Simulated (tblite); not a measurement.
Input of a run (GFN2-xTB geometry optimisation, gas phase (tblite 0.8.0)), started from a force field or distance geometry:
```
{"job": {"kind": "relax", "xc": "GFN2-xTB", "basis": "xTB"}, "charge": 0, "multiplicity": 1}
C      2.576100     0.517300    -0.138100
C      1.896100    -0.760900    -0.559300
N      0.515600    -0.792700    -0.243700
N     -0.251700     0.198000    -0.851300
C     -1.151400     0.694300     0.189100
C     -2.064500    -0.409900     0.724700
C     -2.619900     0.776700    -0.037700
H      2.475100     1.317900    -0.919500
H      2.220600     0.855200     0.855600
H      3.657700     0.321000    -0.034600
H      2.076500    -0.903600    -1.639700
H      2.364500    -1.637300    -0.027500
H      0.067700    -1.683600    -0.041000
H     -0.892700    -0.281200    -1.542500
H     -0.666400     1.381800     0.917900
H     -2.066400    -1.347300     0.125200
H     -2.078000    -0.434700     1.820600
H     -3.143800     1.579000     0.508800
H     -2.925000     0.619200    -1.099200
```

Output (eV, eV/Å):
```
step      E/eV     max force
  0    -614.35574    1.677
  1    -614.54007    0.945
  2    -614.63676    0.602
  3    -614.69135    0.601
  4    -614.73050    0.632
  5    -614.76634    0.560
  6    -614.79952    0.466
  7    -614.82693    0.397
  8    -614.84856    0.371
  9    -614.86523    0.311
 10    -614.87879    0.305
 11    -614.89031    0.292
 12    -614.90201    0.267
 13    -614.91452    0.244
 14    -614.92492    0.217
 15    -614.93247    0.179
 16    -614.93921    0.171
 17    -614.94585    0.200
 18    -614.95195    0.196
 19    -614.95678    0.165
 20    -614.96049    0.135
 21    -614.96429    0.162
 22    -614.96895    0.173
 23    -614.97360    0.155
 24    -614.97725    0.132
 25    -614.98032    0.130
 26    -614.98353    0.155
 27    -614.98735    0.150
 28    -614.99109    0.119
 29    -614.99355    0.097
 30    -614.99498    0.084
 31    -614.99626    0.080
 32    -614.99787    0.087
 33    -614.99991    0.094
 34    -615.00225    0.126
 35    -615.00451    0.115
 36    -615.00645    0.088
 37    -615.00810    0.090
 38    -615.00958    0.092
 39    -615.01118    0.120
 40    -615.01327    0.112
 41    -615.01542    0.100
 42    -615.01722    0.102
 43    -615.01859    0.102
 44    -615.02018    0.113
 45    -615.02230    0.104
 46    -615.02497    0.113
 47    -615.02692    0.117
 48    -615.02876    0.105
 49    -615.03047    0.111
 50    -615.03258    0.084
 51    -615.03433    0.105
 52    -615.03569    0.101
 53    -615.03677    0.099
 54    -615.03824    0.082
 55    -615.03967    0.079
 56    -615.04110    0.085
 57    -615.04232    0.099
 58    -615.04384    0.111
 59    -615.04515    0.117
 60    -615.04635    0.071
 61    -615.04715    0.073
 62    -615.04829    0.090
 63    -615.04922    0.081
 64    -615.05004    0.067
 65    -615.05052    0.055
 66    -615.05091    0.045
 67    -615.05127    0.050
 68    -615.05164    0.041
 69    -615.05191    0.037
 70    -615.05209    0.032
 71    -615.05221    0.026
 72    -615.05233    0.026
 73    -615.05247    0.027
 74    -615.05264    0.032
 75    -615.05279    0.027
 76    -615.05294    0.027
 77    -615.05309    0.031
 78    -615.05329    0.043
 79    -615.05357    0.051
 80    -615.05390    0.055
 81    -615.05422    0.041
 82    -615.05451    0.036
 83    -615.05480    0.033
 84    -615.05512    0.060
 85    -615.05555    0.080
 86    -615.05607    0.082
 87    -615.05668    0.060
 88    -615.05729    0.058
 89    -615.05786    0.067
 90    -615.05839    0.063
 91    -615.05882    0.047
 92    -615.05913    0.034
 93    -615.05934    0.029
 94    -615.05950    0.028
 95    -615.05965    0.029
 96    -615.05977    0.022
 97    -615.05986    0.025
 98    -615.05995    0.028
 99    -615.06006    0.029
100    -615.06018    0.030
101    -615.06032    0.025
102    -615.06048    0.027
103    -615.06066    0.033
104    -615.06086    0.041
105    -615.06108    0.040
106    -615.06133    0.042
107    -615.06168    0.046
108    -615.06214    0.046
109    -615.06258    0.050
110    -615.06290    0.041
111    -615.06321    0.037
112    -615.06351    0.040
113    -615.06382    0.037
114    -615.06406    0.038
115    -615.06428    0.030
116    -615.06451    0.033
117    -615.06473    0.031
118    -615.06484    0.023
119    -615.06490    0.018
120    -615.06493    0.011
121    -615.06497    0.009
```

Question: Summarise the run.

Answer: The energy falls by 0.709 eV over 121 L-BFGS steps, the largest force on an atom goes from 1.68 to 0.009 eV/Å, and the atoms move by 0.491 Å rms after alignment. Among the bonds, N4–C5, C1–H8 and C7–H19 change most and about equally (-0.037 to -0.036 Å). Bonds longer at the end by more than 0.005 Å: 4 of 19; shorter: 13. Among the angles that change most is N4–C5–C6, from 111.8° to 122.3°. Among the dihedrals that turn most is C2–N3–N4–H14, from 112° to 76°. The energy never rose by more than 1e-5 eV on the way. The first step brought 26 % of the lowering.

Question: What are the final bond lengths?

Answer: C1–C2 1.523 Å, C2–N3 1.451 Å, N3–N4 1.418 Å, N4–C5 1.427 Å, C5–C6 1.509 Å, C6–C7 1.504 Å, C5–C7 1.493 Å, C1–H8 1.086 Å, C1–H9 1.086 Å, C1–H10 1.087 Å, C2–H11 1.105 Å, C2–H12 1.093 Å, N3–H13 1.024 Å, N4–H14 1.025 Å, C5–H15 1.083 Å, C6–H16 1.081 Å, C6–H17 1.079 Å, C7–H18 1.079 Å, C7–H19 1.080 Å. Numbering counts from 1 in the input's order; the species is `C1CC1NNCC`.

Its GFN2-xTB frequencies are all real (lowest 52 cm⁻¹). One conformer, not necessarily the lowest. 2 starts were optimised and ended at 0.00 and 1.84 kcal/mol (GFN2-xTB); the lowest of these is shown.

These are computed values.
